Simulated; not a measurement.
The numbers below are computed, except where a source is named.
Q: Species: Th LXXVI. Configuration: [Ne] 3s2 3p3. Code: a radial shooting solver on a logarithmic mesh with Libxc functionals. Model: Dirac Kohn-Sham, PBE, spin-unpolarised, spherical densities, finite nucleus; open shells fill j = l - 1/2 first; Fermi nuclear charge, rms radius 5.7848 fm. Some entries of the table are withheld. Estimate them.

orbital  occ.  eigenvalue (eV)  r(max) (bohr)
1s1/2       2        -116555.3            (1)
2s1/2       2              (2)            (3)
2p1/2       2        -26294.68            (4)
2p3/2       4        -22787.48            (5)
3s1/2       2              (6)         0.1356
3p1/2       2        -10574.21            (7)
3p3/2       1        -9626.635            (8)

A: 
(1) 1s1/2 r(max) (bohr): 0.008452
(2) 2s1/2 eigenvalue (eV): -26932.45
(3) 2s1/2 r(max) (bohr): 0.04996
(4) 2p1/2 r(max) (bohr): 0.03581
(5) 2p3/2 r(max) (bohr): 0.04434
(6) 3s1/2 eigenvalue (eV): -10810.22
(7) 3p1/2 r(max) (bohr): 0.1249
(8) 3p3/2 r(max) (bohr): 0.1399

Cost: the calculation behind this took 0.04 s (wall time) on one thread (processor not recorded).
